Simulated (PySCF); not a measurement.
PySCF input:

```python
from pyscf import gto, scf, dft

mol = gto.M(
    atom='''
    Sn    0.17068257    0.21542416    0.09247207
    O     1.50694485   -1.00880762   -0.60548252
    F    -1.04494135   -0.79635486    1.33529394
    F    -1.24280171    0.49627186   -1.31082095
    ''',
    basis='def2-tzvpd',
    ecp='def2-tzvp',
    charge=-1,
    spin=1,
    verbose=4,
)

mf = dft.UKS(mol, xc='tpssh').density_fit(auxbasis='def2-universal-jkfit')
mf.grids.level = 3
mf.conv_tol = 1e-9
mf.max_cycle = 100
mf.max_memory = 1500
mf.kernel()
if not mf.converged:
    mf = mf.newton()
    mf.kernel(mf.make_rdm1())
for _ in range(2):
    mo, _, stable, _ = mf.stability(return_status=True)
    if stable:
        break
    mf.kernel(mf.make_rdm1(mo, mf.mo_occ))
mf.analyze()
```

### Question
What final total energy does it print?

### Answer
-489.37088 Eh (TPSSh/def2-TZVPD).
